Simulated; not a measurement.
The gradient vanishes at this geometry of WHF5.

```xyz
7

W     -0.0340     0.0657     0.0000
F     -0.1371    -0.0545     1.8313
F     -0.1371    -0.0545    -1.8313
F      1.8239    -0.0177     0.0000
F      0.2834     1.9244     0.0000
F     -1.8521    -0.2382     0.0000
H      0.2896    -1.6249     0.0000
```
Charge 0, spin multiplicity 1.

Q: A frequency calculation with B3LYP (VWN5)/def2-TZVP with def2 ECPs, restricted follows. What does it show?

A: First-order saddle, 123i cm⁻¹. Harmonic wavenumbers (cm⁻¹): 123i, 79, 167, 209, 217, 266, 324, 611, 664, 680, 701, 716 (the lowest ones). The lowest imaginary mode moves mainly H7, F5. Stepping along it and relaxing lowers the energy by 0.73 kcal/mol: the bonds are kept, in a shape that is six-coordinate with largest angles of 167° and 167°, trans F/F, F/F, F/H (that point against this one: sorted bond angles differing by up to 13°), and the point group is then Cs (minimum). Spin–orbit coupling is left out, which matters for heavy atoms.
